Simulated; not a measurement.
The chromium ion Cr7+, 17 electrons, occupied as [He] 2s1 2p6 3s2 3p6 (not the ground configuration).

Method: scalar-relativistic Kohn-Sham, LDA (Slater exchange, Perdew-Wang correlation), spin-polarised, spherical densities, finite nucleus; open shells are filled with parallel spins first; Fermi nuclear charge, rms radius 3.6452 fm; computed with a radial shooting solver on a logarithmic mesh with Libxc functionals.

Energy parts (hartree):
total: -1008.95249
kinetic: 1018.93527
electron-nucleus: -2312.89742
Hartree: 325.70218
exchange-correlation: -40.69253

Orbitals (lengths in bohr, moments of r in powers of bohr; r(max) is where P^2 peaks):
orbital  occ.  eigenvalue (hartree)   r(max)
1s up       1             -223.0382  0.04166
1s down     1             -222.8775  0.04168
2s up       1             -31.22550   0.2423
2s down     0             -30.99544   0.2424
2p up       3             -27.46737   0.1961
2p down     3             -27.25687   0.1959
3s up       1              -7.72837   0.7305
3s down     1              -7.70174   0.7327
3p up       3              -6.62832   0.7291
3p down     3              -6.60593   0.7314

The highest occupied level is 3p down at -179.76 eV. The configuration is held as typed, so some empty levels lie below it. The electron density at the nucleus is 1.103e+04 e/bohr^3 (large components only). The density falls to 0.001 e/bohr^3 at r = 2.09 bohr.

Cost: the run behind this needed 0.09 s (wall time) on one thread (processor not recorded).
